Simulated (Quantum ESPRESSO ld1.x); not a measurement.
The numbers below are computed, except where a source is named.
Fr2+, configuration [Hg] 6p5. Level of theory: scalar-relativistic Kohn-Sham, LDA (Slater exchange, Perdew-Wang correlation), spin-polarised, spherical densities, point nucleus; open shells are filled with parallel spins first (ld1.x of Quantum ESPRESSO 7.5).

Unscreened Slater integrals over Kohn-Sham orbitals (hartree). They are taken over the spin-up orbitals. Empty in this configuration: 7s.

integral      value
F0(6p,6p)   0.42010
F2(6p,6p)   0.22998
F0(6p,6s)   0.45971
G1(6p,6s)   0.28695
F0(6p,5d)   0.51352
F2(6p,5d)   0.16855
G1(6p,5d)  0.055544
G3(6p,5d)  0.050771
F0(6p,7s)   0.27118
G1(6p,7s)  0.032980
F0(6s,6s)   0.51933
F0(6s,5d)   0.61220
G2(6s,5d)   0.11489
F0(6s,7s)   0.27973
G0(6s,7s)  0.014740
F0(5d,5d)   0.87101
F2(5d,5d)   0.46032
F4(5d,5d)   0.31125
F0(5d,7s)   0.29418
G2(5d,7s)  0.013936
F0(7s,7s)   0.22623

Derived for the open shells (J is the average intra-shell exchange parameter used in DFT+U). 6p: J = F2/5 = 0.04600 hartree.

Timing: the run behind this needed 1 s of wall time on one thread of Intel Xeon at 2.6 GHz. The host was shared, so the time is rough.
